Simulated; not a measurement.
Reactions of CH$_{5}$BClN (`CB(N)Cl`).

Gas-phase electronic energies from the program, PBE0-D4/def2-TZVP geometries. CCSD(T)/CBS adds triple-zeta CCSD(T) − MP2 to the extrapolated MP2 energy (def2 sets, frozen cores). Small cases extrapolate CCSD(T) itself. Functionals use def2-TZVPP. Open shells (•) are unrestricted, without spin–orbit coupling. Spin–orbit coupling would lower the free atoms: a little for B, C, Cl. Each species was taken in one conformer, which may not be the lowest. Close contacts that the SMILES don't draw, and that count in the energies: Al···Cl 2.61 Å in `CB(Cl)[C](=N)[AlH2]`.

| reaction | PBE-D4 (kcal/mol) | CCSD/CBS(def2) (kcal/mol) | ωB97M-V (kcal/mol) |
| --- | --- | --- | --- |
| `CB(N)Cl` + `N=[CH][AlH2]` → `CB(Cl)[C](=N)[AlH2]` + NH₃ | 23.6 | 27.2 | 26.4 |
| `CB(N)Cl` + `NBCN` → `CB(Cl)CN` + `NBN` | 5.4 | 5.9 | 5.8 |
| `CB(N)Cl` + `O[SiH3]` → `CB(Cl)[SiH2]O` + NH₃ | 33.9 | 36.8 | 37.8 |
| `CB(N)Cl` + `CB(N)O` → `COB(C)N` + `NBCl` | 24.3 | 24.9 | 24.6 |
| `CB(N)Cl` → `NCBCl` | 51.4 | 52.3 | 52.6 |
| `CB(N)Cl` + H–F → `NB(F)Cl` + CH₄ | -29.7 | -29.6 | -31.2 |
| `CB(N)Cl` + CH₃NH₂ → `CNB(C)Cl` + NH₃ | -2.8 | -2.6 | -2.3 |
| `CB(N)Cl` → B• + C• + Cl• + 5 H• + N• | 840.8 | 807.6 | 828.5 |
| `CB(N)Cl` + PH₃ → `CB(N)P` + HCl | 18.3 | 19.7 | 20.7 |
| `CB(N)Cl` + H₂S → `CB(N)S` + HCl | 6.4 | 7.4 | 7.8 |

Give the CCSD(T)/CBS values in the same order. (Estimate.)

The calculation gave: 25.8, 5.9, 36.3, 24.9, 52.4, -29.1, -3.0, 820.2, 19.3, 7.1 kcal/mol.

Largest T1 diagnostic: 0.014, for B•.

Extrapolated directly: `CB(N)Cl` → B• + C• + Cl• + 5 H• + N•.

Wall times of runs on species here (2 to 13 atoms): PBE-D4/def2-TZVPP single point (23 runs), 0.2 to 7.5 s each; PBE0-D4/def2-TZVP vibrational analysis (19 runs), 1.2 s to 2.8 min each. They ran on 2 to 4 threads of various AMD EPYC, Arm Neoverse and Intel Xeon processors (where recorded). Some hosts were shared, and the program was a development build.
